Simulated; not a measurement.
PBE against CCSD(T) for ZnH. Each level is taken at its own relaxed geometries (where no basis is named, def2-TZVP; correlated levels with the program's default frozen cores; DFT functionals carry a dispersion term only where D3 is named; B3LYP without a tag has the VWN-RPA local term).

The structure compared is the lowest at CCSD(T) among those that both levels reach and that pass the checks made (modes over 15 cm⁻¹, clear bonding, no singlet with degenerate open orbitals and, where defined, T1 under 0.022 for singlets or 0.03 for open shells and <S²> within 0.1 of the pure value). Its geometry at CCSD(T):

```xyz
2

Zn     0.5582     0.1319    -0.5624
H     -0.5582    -0.1319     0.5624
```
Charge 0, spin multiplicity 2.

```json
[
 {"quantity": "mean Zn–H bond of the doublet (Å)", "B3LYP/6-31G*": "1.597", "PBE": "1.628", "r2SCAN": "1.605", "B3LYP (VWN5)": "1.632", "PBE0": "1.617", "MP2/6-31G*": "1.597", "CCSD(T)": "1.607", "PBE − CCSD(T)": "+0.022"},
 {"quantity": "highest mode of the doublet (cm⁻¹)", "B3LYP/6-31G*": "1545", "PBE": "1478", "r2SCAN": "1560", "B3LYP (VWN5)": "1477", "PBE0": "1556", "MP2/6-31G*": "1604", "CCSD(T)": "1562", "PBE − CCSD(T)": "-83"}
]
```

Open shells are unrestricted. CCSD(T) started from a stationary point reached with PBE0/def2-TZVP. Multiplicity 4 is left out (a loose contact at CCSD(T)). The multiplicity alone is fixed; the levels may sit in different spatial states. 

CCSD(T) is a level with limits of its own, so these are differences from it and not errors. Atoms up to krypton are treated without relativity. Differences are taken before rounding.
Like structures have the same bonds, angles within 12° and torsions within 30°; open shells and d-metal species must also agree within 0.045 Å and 12 % in the top mode, and such a diatomic may not be both longer by over 0.015 Å and stiffer by over 3 % at one level, to screen out the grossest mismatches of electronic state.
MP2/6-31G*, CCSD(T): Frozen core orbitals: 5, fewer than the noble-gas cores hold.
Bonds are judged by distance (1.2 times the sum of covalent radii, 1.32 for bridging hydrogen, 1.5 where pieces are held stiffly; atoms across a flat four-ring of two O, N, S or halogen bridges, and doubly bridged s-block atoms, are not joined).
